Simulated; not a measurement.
All-electron atom: Pu3+ in [Xe] 4f14 5d10 5f5.25 6s1.75 6p6 (fractional occupations, a model configuration).

Calculated with a radial shooting solver on a logarithmic mesh with Libxc functionals: Dirac Kohn-Sham, PBE, spin-unpolarised, spherical densities, point nucleus; open shells fill j = l - 1/2 first.

Energy parts (Ry):
total: -59380.5159
kinetic: 73797.2235
electron-nucleus: -154088.2697
Hartree: 21905.9474
exchange-correlation: -995.4171

Orbitals (lengths in bohr, moments of r in powers of bohr):
1s1/2: occ. 2; eigenvalue (Ry) -8976.368; <r> 0.01320; <r^2> 0.0002456; small-component weight 1.34e-01
2s1/2: occ. 2; eigenvalue (Ry) -1691.562; <r> 0.05462; <r^2> 0.003608; small-component weight 3.18e-02
2p1/2: occ. 2; eigenvalue (Ry) -1631.716; <r> 0.04412; <r^2> 0.002476; small-component weight 3.19e-02
2p3/2: occ. 4; eigenvalue (Ry) -1318.238; <r> 0.05464; <r^2> 0.003640; small-component weight 2.67e-02
3s1/2: occ. 2; eigenvalue (Ry) -431.2946; <r> 0.1424; <r^2> 0.02336; small-component weight 1.09e-02
3p1/2: occ. 2; eigenvalue (Ry) -404.2067; <r> 0.1336; <r^2> 0.02096; small-component weight 1.09e-02
3p3/2: occ. 4; eigenvalue (Ry) -331.5595; <r> 0.1525; <r^2> 0.02706; small-component weight 9.36e-03
3d3/2: occ. 4; eigenvalue (Ry) -289.2645; <r> 0.1313; <r^2> 0.02024; small-component weight 9.26e-03
3d5/2: occ. 6; eigenvalue (Ry) -274.7169; <r> 0.1369; <r^2> 0.02186; small-component weight 8.88e-03
4s1/2: occ. 2; eigenvalue (Ry) -112.6353; <r> 0.3089; <r^2> 0.1079; small-component weight 4.00e-03
4p1/2: occ. 2; eigenvalue (Ry) -100.3741; <r> 0.3069; <r^2> 0.1074; small-component weight 3.90e-03
4p3/2: occ. 4; eigenvalue (Ry) -81.22773; <r> 0.3440; <r^2> 0.1344; small-component weight 3.31e-03
4d3/2: occ. 4; eigenvalue (Ry) -61.88641; <r> 0.3398; <r^2> 0.1330; small-component weight 3.10e-03
4d5/2: occ. 6; eigenvalue (Ry) -58.39257; <r> 0.3508; <r^2> 0.1415; small-component weight 2.96e-03
4f5/2: occ. 6; eigenvalue (Ry) -32.94875; <r> 0.3379; <r^2> 0.1335; small-component weight 2.62e-03
4f7/2: occ. 8; eigenvalue (Ry) -32.02130; <r> 0.3433; <r^2> 0.1376; small-component weight 2.56e-03
5s1/2: occ. 2; eigenvalue (Ry) -26.64591; <r> 0.6397; <r^2> 0.4576; small-component weight 1.31e-03
5p1/2: occ. 2; eigenvalue (Ry) -21.81666; <r> 0.6640; <r^2> 0.4953; small-component weight 1.21e-03
5p3/2: occ. 4; eigenvalue (Ry) -17.16957; <r> 0.7434; <r^2> 0.6203; small-component weight 1.01e-03
5d3/2: occ. 4; eigenvalue (Ry) -10.13096; <r> 0.8274; <r^2> 0.7775; small-component weight 8.09e-04
5d5/2: occ. 6; eigenvalue (Ry) -9.43958; <r> 0.8553; <r^2> 0.8308; small-component weight 7.64e-04
5f5/2: occ. 5.25; eigenvalue (Ry) -2.08475; <r> 1.288; <r^2> 2.012; small-component weight 3.64e-04
5f7/2: occ. 0; eigenvalue (Ry) -2.00244; <r> 1.322; <r^2> 2.122; small-component weight 3.47e-04
6s1/2: occ. 1.75; eigenvalue (Ry) -5.49300; <r> 1.404; <r^2> 2.199; small-component weight 3.22e-04
6p1/2: occ. 2; eigenvalue (Ry) -4.07598; <r> 1.559; <r^2> 2.723; small-component weight 2.60e-04
6p3/2: occ. 4; eigenvalue (Ry) -3.29970; <r> 1.780; <r^2> 3.548; small-component weight 1.99e-04

The highest occupied level is 5f5/2 at -28.365 eV. The density falls to 0.001 e/bohr^3 at r = 3.54 bohr.

The calculation behind this needed 0.28 s (wall time) on one thread of Arm Neoverse N1. The host was shared, so the time is rough.
